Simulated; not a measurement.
Results of a calculation; reference values are marked as such.
Coulomb parameter of the 5f shell of neutral mendelevium in the model configuration [Rn] 5f12 7s2 7p1, as a second difference U = [E(n + 0.25) + E(n - 0.25) - 2 E(n)] / (0.25)^2 with all orbitals relaxed. "Bare": the charge of the atom changes with n. "Screened": the 7p shell takes up the change at fixed total charge, which measures U(5f,5f) + U(7p,7p) - 2 U(5f,7p). Code: a radial shooting solver on a logarithmic mesh with Libxc functionals. Model: Dirac Kohn-Sham, PBE, spin-unpolarised, spherical densities, point nucleus; open shells are shared between the two j in proportion to 2j + 1.

| case | configuration | E - E(n) (eV) |
|---|---|---|
| start | [Rn] 5f12 7s2 7p1 | 0.000 |
| bare +0.25 | [Rn] 5f12.25 7s2 7p1 | -2.799 |
| bare -0.25 | [Rn] 5f11.75 7s2 7p1 | 3.569 |
| screened +0.25 | [Rn] 5f12.25 7s2 7p0.75 | -2.467 |
| screened -0.25 | [Rn] 5f11.75 7s2 7p1.25 | 2.883 |

U(bare) = 12.320 eV, U(screened by 7p) = 6.656 eV, against the Slater integral F0(5f,5f) = 23.396 eV with frozen orbitals. The step up makes a negative ion, whose loosely bound charge lowers the bare value.

Time and hardware: 5 timed runs behind this took 0.36 to 0.39 s of wall time each (median 0.38 s), on one thread (processor not recorded).
